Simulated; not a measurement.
The hafnium ion Hf48+, configuration [Ne] 3s1.75 3p6 3d6 4d0.25 (fractional occupations, a model configuration). Calculated with a radial shooting solver on a logarithmic mesh with Libxc functionals: scalar-relativistic Kohn-Sham, PBE, spin-polarised, spherical densities, point nucleus; open shells are filled with parallel spins first (spin-orbit coupling, left out, can overturn this in heavy ions).

Normalised radial functions P(r) = r R(r), r in bohr:

r          3s down   3d up
0.0008839   0.2761  0.0000
0.0009887   0.3011  0.0000
0.001115    0.3300  0.0000
0.001257    0.3612  0.0001
0.001417    0.3948  0.0001
0.001598    0.4307  0.0001
0.001802    0.4689  0.0002
0.002015    0.5065  0.0002
0.002272    0.5488  0.0003
0.002562    0.5930  0.0005
0.002888    0.6384  0.0006
0.003256    0.6847  0.0009
0.003672    0.7310  0.0012
0.004107    0.7734  0.0016
0.00463     0.8168  0.0023
0.005221    0.8566  0.0031
0.005886    0.8908  0.0043
0.006637    0.9173  0.0060
0.007483    0.9334  0.0082
0.00837     0.9365  0.0111
0.009437    0.9239  0.0152
0.01064     0.8912  0.0209
0.012       0.8348  0.0286
0.01353     0.7511  0.0390
0.01513     0.6455  0.0520
0.01706     0.5008  0.0704
0.01923     0.3222  0.0948
0.02169     0.1109  0.1270
0.02445    -0.1297  0.1691
0.02757    -0.3924  0.2236
0.03083    -0.6475  0.2881
0.03477    -0.9168  0.3746
0.0392     -1.1620  0.4822
0.0442     -1.3587  0.6137
0.04983    -1.4802  0.7710
0.05618    -1.4994  0.9549
0.06284    -1.4045  1.1492
0.07085    -1.1676  1.3776
0.07989    -0.7883  1.6191
0.09007    -0.2812  1.8615
0.1016      0.3191  2.0883
0.1136      0.9162  2.2685
0.1281      1.5315  2.4075
0.1444      2.0503  2.4703
0.1628      2.4070  2.4412
0.1836      2.5574  2.3131
0.207       2.4901  2.0912
0.2315      2.2534  1.8155
0.261       1.8675  1.4744
0.2943      1.4188  1.1213
0.3318      0.9826  0.7921
0.3741      0.6154  0.5151
0.4218      0.3451  0.3049
0.4718      0.1800  0.1700
0.532       0.0786  0.0810
0.5998      0.0295  0.0337
0.6763      0.0093  0.0121
0.7625      0.0024  0.0036
0.8597      0.0005  0.0009
0.9616      0.0001  0.0002
1.084       0.0000  0.0000
1.222       0.0000  0.0000

3s down: eigenvalue -5046.7 eV, 2 radial nodes at r = 0.0230, 0.0954 bohr, <r> = 0.201 bohr, 90 % of the charge inside 0.292 bohr. 3d up: eigenvalue -4234.7 eV, 0 radial nodes, <r> = 0.177 bohr, 90 % of the charge inside 0.271 bohr.

Run time: the run behind this needed 0.17 s of wall time on one thread (processor not recorded).
